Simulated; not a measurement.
The numbers below are computed, except where a source is named.
Species: Ba17+. Configuration: [Ar] 3d10 4s1 4p6 4d4 (not the ground configuration).

Code: a radial shooting solver on a logarithmic mesh with Libxc functionals. Model: non-relativistic Kohn-Sham, LDA (Slater exchange, Perdew-Wang correlation), spin-polarised, spherical densities, point nucleus; open shells are filled with parallel spins first (spin-orbit coupling, left out, can overturn this in heavy ions); relativity is left out, which matters for an element this heavy.

Energy parts (hartree):
part                       energy
total                  -7764.5997
kinetic                 7761.4708
electron-nucleus      -17814.2163
Hartree                 2459.3238
exchange-correlation    -171.1780

Orbitals (lengths in bohr, moments of r in powers of bohr):
| orbital | occ. | eigenvalue (hartree) | <1/r> |
|---|---|---|---|
| 1s up | 1 | -1320.938 | 55.42 |
| 1s down | 1 | -1320.914 | 55.42 |
| 2s up | 1 | -215.9375 | 12.77 |
| 2s down | 1 | -215.8373 | 12.77 |
| 2p up | 3 | -204.7230 | 12.79 |
| 2p down | 3 | -204.6411 | 12.80 |
| 3s up | 1 | -56.83437 | 4.728 |
| 3s down | 1 | -56.75224 | 4.732 |
| 3p up | 3 | -52.04279 | 4.664 |
| 3p down | 3 | -51.95917 | 4.667 |
| 3d up | 5 | -43.14395 | 4.548 |
| 3d down | 5 | -43.04624 | 4.550 |
| 4s up | 1 | -21.40205 | 2.117 |
| 4s down | 0 | -21.09014 | 2.113 |
| 4p up | 3 | -19.55730 | 2.047 |
| 4p down | 3 | -19.24912 | 2.043 |
| 4d up | 4 | -16.30215 | 1.905 |
| 4d down | 0 | -16.00175 | 1.900 |

The highest occupied level is 4d up at -443.60 eV. The configuration is held as typed, so some empty levels lie below it. The density falls to 0.001 e/bohr^3 at r = 1.70 bohr. Virial ratio -V/T = 2.00040. The spin density at the nucleus is 305.1 e/bohr^3 (1s 0.6, 2s -1.4, 3s -1.7, 4s 307.5).

The calculation behind this took 0.19 s of wall time on one thread (processor not recorded).
